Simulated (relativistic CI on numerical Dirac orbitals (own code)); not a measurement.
**Lv12+: q coefficients and field-shift factors**

These numbers are calculated, not measured: Dirac-Coulomb-Breit CI, KLI orbitals optimised for each configuration, derivatives by finite differences, unscaled Slater integrals, QED left out (own radial code, finite nucleus).

Configurations in the expansion (outside the closed core [Xe] 4f14 5d10 5f14): 6s2 6p6 6d4, 6s2 6p6 6d3 7s, 6s2 6p6 6d2 7s2, 6s2 6p6 6d3 6f, 6s2 6p5 6d5, 6s2 6p6 6d2 7p2, 6s2 6p6 6d3 7d, 6s 6p6 6d5. Levels of other configurations are missing.

With x = (α/α₀)² − 1 an excitation energy changes as ω = ω₀ + qx; K = 2q/ω₀ is the relative enhancement. Terms are leading LS components, so labels can repeat. The field-shift factor is F = δν/δ⟨r²⟩ for the transition from the lowest level.

Lowest level 6s2 6p6 6d4 3P_0.

```csv
Level,ω₀ (cm⁻¹),q (cm⁻¹),K,F (GHz/fm²)
6s2 6p6 6d4 5D_1,45880.4,48650,2.12,74.1
6s2 6p6 6d4 5D_2,62884.2,53040,1.69,88.9
6s2 6p6 6d4 3F_4,63130.2,49220,1.56,68.7
6s2 6p6 6d4 3F_3,68114.0,52410,1.54,79.4
6s2 6p6 6d4 5D_0,103498.0,95670,1.85,153
6s2 6p6 6d4 5D_2,105620.2,88120,1.67,176
6s2 6p6 6d4 3H_4,108412.5,97710,1.8,148
6s2 6p6 6d4 5D_3,109992.6,96130,1.75,149
6s2 6p6 6d4 3H_5,116924.9,96630,1.65,146
6s2 6p6 6d4 3P_1,118556.3,90550,1.53,220
6s2 6p6 6d4 3H_6,121905.2,97300,1.6,144
6s2 6p6 6d4 3F_3,125645.3,91940,1.46,175
6s2 6p6 6d4 3D_2,126385.3,88280,1.4,227
6s2 6p6 6d4 3G_4,126823.5,96640,1.52,157
6s2 6p6 6d4 3F_2,141875.1,89020,1.25,232
6s2 6p6 6d4 3F_4,148422.0,98890,1.33,191
6s2 6p6 6d4 3P_2,161407.5,91720,1.14,247
6s2 6p6 6d4 3F_3,167850.7,139300,1.66,259
6s2 6p6 6d4 5D_4,168001.5,136900,1.63,239
6s2 6p6 6d4 3D_1,173496.0,136200,1.57,279
6s2 6p6 6d4 3P_0,174585.4,101300,1.16,309
6s2 6p6 6d4 3G_5,176361.9,142000,1.61,257
6s2 6p6 6d4 1I_6,178825.2,144400,1.62,234
```

At this charge energies of transitions that change n are usually good to better than 1 %, and those within a shell (Δn = 0) to a few per cent. Terms inside the open d or f shell come out 10 to 20 % too wide with unscaled integrals. Levels and lines within the n = 5 or 6 shells can be off by up to 10 % or somewhat more, and those that change n by about 2 %, since core polarisation is missing.
